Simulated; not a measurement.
Mo11+, 31 electrons, occupied as [Ar] 3d9.5 4s2 4p1 5s0.5 (fractional occupations, a model configuration).

Method: Dirac Kohn-Sham, exchange-only PBE, spin-unpolarised, spherical densities, point nucleus; open shells fill j = l - 1/2 first; computed with a radial shooting solver on a logarithmic mesh with Libxc functionals.

Energy parts (eV):
| part | energy |
|---|---|
| total | -108947.055 |
| kinetic | 113074.275 |
| electron-nucleus | -256152.141 |
| Hartree | 37242.683 |
| exchange | -3111.872 |

Orbitals (lengths in bohr, moments of r in powers of bohr; r(max) is where P^2 peaks; r(90%) holds 90 % of the orbital's charge):
orbital  occ.  eigenvalue (eV)      <r^4>   r(max)  r(90%)
1s1/2       2        -20053.28  7.206e-06  0.02287  0.0630
2s1/2       2        -3033.389   0.001329   0.1297   0.237
2p1/2       2        -2810.253  0.0008821   0.1009   0.214
2p3/2       4        -2703.517  0.0009873   0.1047   0.220
3s1/2       2        -699.4414    0.06551   0.3819   0.627
3p1/2       2        -614.5293    0.06676   0.3686   0.631
3p3/2       4        -596.4909    0.07304   0.3777   0.645
3d3/2       4        -447.0417    0.07094   0.3170   0.641
3d5/2     5.5        -443.5595    0.07294   0.3196   0.645
4s1/2       2        -252.9983      1.633   0.9222    1.39
4p1/2       1        -224.7741      1.976   0.9554    1.47
4p3/2       0        -220.8916      2.108   0.9731    1.49
5s1/2     0.5        -129.6859      18.44    1.820    2.54

The highest occupied level is 5s1/2 at -129.69 eV. The configuration is held as typed, so some empty levels lie below it. Summed over all electrons, <r^2> = 8.887 bohr^2, which gives a Langevin (diamagnetic) susceptibility term of -7.04 x 10^-6 cm^3/mol. The density falls to 0.001 e/bohr^3 at r = 2.72 bohr.

Timing: the run behind this took 0.13 s (wall time) on one thread (processor not recorded).
